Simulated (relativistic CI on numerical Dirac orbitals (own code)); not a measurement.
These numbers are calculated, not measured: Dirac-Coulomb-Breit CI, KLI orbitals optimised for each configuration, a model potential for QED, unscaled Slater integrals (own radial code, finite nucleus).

The strongest absorption lines from the ground level of an ion, among the configurations computed and to levels below about 1220 eV (vacuum wavelength in Å, gf): 17.672 (1.9), 17.720 (2.4), 17.760 (3.7), 18.461 (0.077), 20.408 (0.71), 34.605 (2.7), 35.148 (1.4), 37.543 (0.19).

Task: Which ion is it?
A. Cf63+
B. Lr68+
C. Hs73+
D. Cf65+

Result: A. Cf63+ has 35 electrons and the ground level 4s2 4p5 2P°_3/2; the strongest line goes to 4s2 4p4 4d 2D_5/2. The pattern of lines fixes the number of electrons, and along that sequence the line energies rise steadily with the charge (about as its square where n changes within one kind of shell, about linearly where n is kept but much faster in heavy ions where fine structure, which grows about as Z⁴, sets the gap, and irregularly where shells cross), which fixes Z. Configurations outside the model, such as inner-shell arrays, can give stronger lines. At this charge energies of transitions that change n are usually good to better than 1 %, and those within a shell (Δn = 0) to a few per cent.

LS names give the leading component of a level, which can be under half, so a name can repeat, a term be missing and a line seem to break the LS rules.

Time and hardware: the run behind this took 1.6 s of wall time on one thread of Arm Neoverse V2. The host was shared, so the time is rough.
